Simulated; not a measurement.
The numbers below are computed, except where a source is named.
Te, 52 electrons, occupied as [Kr] 4d10 5s2 5p4.

Level of theory: Dirac Kohn-Sham, PBE, spin-unpolarised, spherical densities, point nucleus; open shells fill j = l - 1/2 first (a radial shooting solver on a logarithmic mesh with Libxc functionals).

Energy parts (hartree):
total: -6796.82243
kinetic: 7188.37127
electron-nucleus: -16511.81043
Hartree: 2702.68107
exchange-correlation: -176.06434

Orbitals (lengths in bohr, moments of r in powers of bohr; r(max) is where P^2 peaks):
| orbital | occ. | eigenvalue (hartree) | r(max) |
|---|---|---|---|
| 1s1/2 | 2 | -1161.523 | 0.01793 |
| 2s1/2 | 2 | -178.0542 | 0.1015 |
| 2p1/2 | 2 | -166.8163 | 0.07795 |
| 2p3/2 | 4 | -156.7290 | 0.08265 |
| 3s1/2 | 2 | -35.42910 | 0.2928 |
| 3p1/2 | 2 | -30.81008 | 0.2792 |
| 3p3/2 | 4 | -28.93000 | 0.2898 |
| 3d3/2 | 4 | -20.78577 | 0.2361 |
| 3d5/2 | 6 | -20.39266 | 0.2391 |
| 4s1/2 | 2 | -6.02855 | 0.7014 |
| 4p1/2 | 2 | -4.44151 | 0.7218 |
| 4p3/2 | 4 | -4.08467 | 0.7461 |
| 4d3/2 | 4 | -1.55460 | 0.8061 |
| 4d5/2 | 6 | -1.50071 | 0.8150 |
| 5s1/2 | 2 | -0.55040 | 1.796 |
| 5p1/2 | 2 | -0.23551 | 2.110 |
| 5p3/2 | 2 | -0.20659 | 2.206 |

The highest occupied level is 5p3/2 at -5.622 eV. For comparison, the ionisation energy in NIST's Atomic Spectra Database is 9.010 eV (measured). In exact Kohn-Sham theory the highest level is minus the ionisation energy, but local and semilocal functionals leave it too shallow, through self-interaction and a potential that decays too fast; potentials with the right tail come closer. Summed over all electrons, <r^2> = 61.91 bohr^2, which gives a Langevin (diamagnetic) susceptibility term of -49 x 10^-6 cm^3/mol. The density falls to 0.001 e/bohr^3 at r = 4.61 bohr.

Beside tabulated values, note that spin-unpolarised runs miss the spin-polarisation part of the exchange energy of open shells.

The calculation behind this needed 0.1 s on one thread (processor not recorded).
